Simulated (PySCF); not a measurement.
C2H5AlClN, neutral, multiplicity 1. Atoms are numbered in the order given.

```xyz
10

Al     1.0597    -1.0092    -0.0944
H      1.5668    -1.4586     1.3410
H      2.0883    -0.6672    -1.2540
Cl    -0.8026    -1.8861    -0.7361
C     -0.6250     3.2083     0.8517
C     -0.0617     1.9012     0.5670
N      0.3778     0.8608     0.3386
H     -1.7124     3.1843     0.6843
H     -0.1734     3.9616     0.1888
H     -0.4260     3.4804     1.8992
```

The structure is a stationary point at B3LYP-D3(BJ)/def2-SVP. The structure was generated by enumeration; whether it is a known compound was not checked.

Level of theory: B3LYP-D3(BJ)/def2-SVP (PySCF).

Frequencies are harmonic and unscaled.

Computed harmonic wavenumbers and intensities:
```csv
mode,ν (cm⁻¹),IR (km/mol),Raman (Å⁴/amu),depolarisation,moving atoms (share of kinetic energy)
1,15,0.0,0.0,–,H 97 %
2,49,2.8,2.4,0.74,"Cl 37 %, C 29 %, N 14 %, H 13 %"
3,97,0.1,1.0,0.75,"N 46 %, H 26 %, C 22 %"
4,188,3.2,0.0,–,"N 41 %, C 25 %, Cl 19 %, H 9 %"
5,315,23.8,4.4,0.45,"Al 56 %, C 26 %, N 10 %"
6,388,3.0,4.1,0.75,"C 51 %, H 34 %, N 13 %"
7,419,5.4,2.8,0.75,"C 46 %, N 34 %, H 17 %"
8,487,42.4,7.9,0.27,"Al 51 %, Cl 44 %"
9,527,95.3,5.2,0.75,"H 72 %, Al 15 %, N 10 %"
10,537,0.0,8.9,0.75,"H 87 %, N 10 %"
11,714,472.3,16.5,0.64,H 91 %
12,791,299.8,18.9,0.73,H 94 %
13,972,3.6,16.3,0.21,"C 53 %, N 29 %, H 17 %"
14,1037,6.6,1.5,0.75,"H 65 %, C 34 %"
15,1039,6.8,0.7,0.75,"H 65 %, C 34 %"
16,1383,2.3,29.3,0.48,"H 77 %, C 22 %"
17,1431,14.9,14.1,0.75,H 97 %
18,1431,14.9,14.1,0.75,H 97 %
19,1912,293.8,63.8,0.75,H 95 %
20,1920,135.4,233.0,0.05,H 98 %
21,2436,59.9,387.0,0.29,"C 60 %, N 40 %"
22,3049,1.6,220.9,0.03,H 97 %
23,3147,4.0,76.1,0.75,"H 90 %, C 10 %"
24,3147,3.3,84.5,0.75,"H 90 %, C 10 %"
```
